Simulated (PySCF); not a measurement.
Diatomics of At with the second period

CCSD(T) with triple-zeta basis sets in PySCF, for the lowest determinant that a PBE0 search found; no spin–orbit coupling. De refers to high-spin ground-configuration atoms.

```json
{"M": "B", "basis": "def2-TZVPP", "reference, frozen orbitals": "RHF, 5", "state (unpaired electrons)": "singlet (closed shell)", "Re (Å)": "2.228", "ωe (cm⁻¹)": "544", "De (eV)": "3.35"}
{"M": "C", "basis": "x2c-TZVPPall", "reference, frozen orbitals": "UHF, 35", "state (unpaired electrons)": "doublet (π ↑)", "Re (Å)": "2.133", "ωe (cm⁻¹)": "598", "De (eV)": "2.57"}
{"M": "N", "basis": "x2c-TZVPPall", "reference, frozen orbitals": "ROHF, 35", "state (unpaired electrons)": "triplet (π ↑↑)", "Re (Å)": "2.091", "ωe (cm⁻¹)": "545", "De (eV)": "1.49"}
{"M": "O", "basis": "def2-TZVPP", "reference, frozen orbitals": "UHF, 5", "state (unpaired electrons)": "doublet (π ↑)", "Re (Å)": "1.990", "ωe (cm⁻¹)": "610", "De (eV)": "2.02"}
{"M": "F", "basis": "def2-TZVPP", "reference, frozen orbitals": "RHF, 5", "state (unpaired electrons)": "singlet (closed shell)", "Re (Å)": "2.008", "ωe (cm⁻¹)": "577", "De (eV)": "2.68"}
```

(1) By what factor does the bond length vary along the series?

The rows differ in basis set, which adds steps of its own.

The state changes along the series, so neighbouring rows are not always alike in their bonding.

Correlated steps freeze the inner cores (5 to 35 orbitals); shallow outer-core shells are correlated. UHF and ROHF references stand side by side, which adds small steps between rows. These are scalar-relativistic numbers at best; spin–orbit coupling would shift them, the dissociation energy most. Where the molecule has an RHF reference, its open-shell atoms are computed with UHF. The CCSD T1 diagnostic is raised in AtO, a sign that a single reference may not be enough there. States were picked by a PBE0 search and need not be the measured ground states.

## Answers

(1) At CCSD(T) it runs from 1.990 Å (AtO) to 2.228 Å (BAt), a factor of 1.12.
